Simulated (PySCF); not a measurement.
Compound: CH₉Ge₃N.
SMILES with atom numbers: `[H]/[N:1]=[CH:2]\[GeH:3]([GeH3:4])[GeH3:5]` (hydrogens: H6 on N1; H7 on C2; H8 on Ge3; H9, H10, H11 on Ge4; H12, H13, H14 on Ge5)

Computed by this run: PBE0-D3(BJ)/def2-SVP geometry optimisation, gas phase in PySCF 2.14.0; density fitting, grid level 1; the optimiser is geomeTRIC in internal coordinates, started from a GFN2-xTB structure with every atom displaced at random (about 0.01 Å).

Geometry at step 1:
```
atom  x, y, z in Å
N1     -0.5932   -2.5224    0.8553
C2     -0.9289   -1.7520   -0.0897
Ge3    -0.0353   -0.0975   -0.7022
Ge4    -1.5190    1.7651   -0.2004
Ge5     2.1629    0.0918    0.3142
H6      0.2775   -2.2031    1.3147
H7     -1.8683   -2.0027   -0.6311
H8      0.1250   -0.1994   -2.2438
H9     -2.9796    1.2543   -0.2095
H10    -1.3989    2.9029   -1.2511
H11    -1.2376    2.3509    1.2067
H12     2.4402   -1.0850    1.2895
H13     2.2869    1.4057    1.1263
H14     3.2623    0.0762   -0.7875
```

Question: What forces act on the atoms?

Answer: 
```tsv
atom	Fx (eV/Å)	Fy (eV/Å)	Fz (eV/Å)
N1	0.277	0.015	0.256
C2	-0.255	0.020	-0.087
Ge3	0.029	0.042	-0.198
Ge4	-0.108	0.208	0.018
Ge5	0.293	0.068	0.024
H6	-0.213	-0.115	-0.153
H7	0.172	0.009	0.046
H8	-0.038	0.026	0.131
H9	0.092	0.019	-0.024
H10	0.028	-0.174	0.155
H11	0.023	-0.081	-0.158
H12	-0.071	0.107	-0.124
H13	-0.018	-0.142	-0.101
H14	-0.210	-0.001	0.215
```

The largest, 0.38 eV/Å, acts on N1; the rms over all components is 0.137 eV/Å. The forces sum to zero within rounding, as they must for an isolated molecule in no field.

Question: Give the force on N1 in Eh/bohr and in nN.

Answer: 0.377 eV/Å ÷ 51.422 = 0.00733 Eh/bohr, and 0.377 eV/Å × 1.602 = 0.60 nN.

Question: How far is this geometry from the end of the optimisation?

Answer: 0.029 eV above it, and 0.312 Å rms away after alignment. The bonds farthest from their final lengths, with half the difference of the two atoms' forces along the bond (positive lengthens):

```
   bond  now (Å)  final (Å)  force along bond (eV/Å)
Ge5–H14    1.557      1.538                    -0.24
Ge4–H10    1.553      1.540                    -0.18
Ge5–H13    1.550      1.539                    -0.13
Ge4–H11    1.550      1.540                    -0.12
Ge5–H12    1.553      1.544                    -0.09
 Ge3–H8    1.553      1.545                    -0.17
```

The angle farthest from its final value is Ge4–Ge3–Ge5, 113.9° against 111.3°.

Of the 4 listed bonds off by 0.010 Å or more, this force points towards the final length in 4.

The cost below is that of the whole optimisation. The run took 8.1 min on one thread, Arm Neoverse N1 (aarch64) (shared host), and the process peaked at 0.92 GiB of memory.
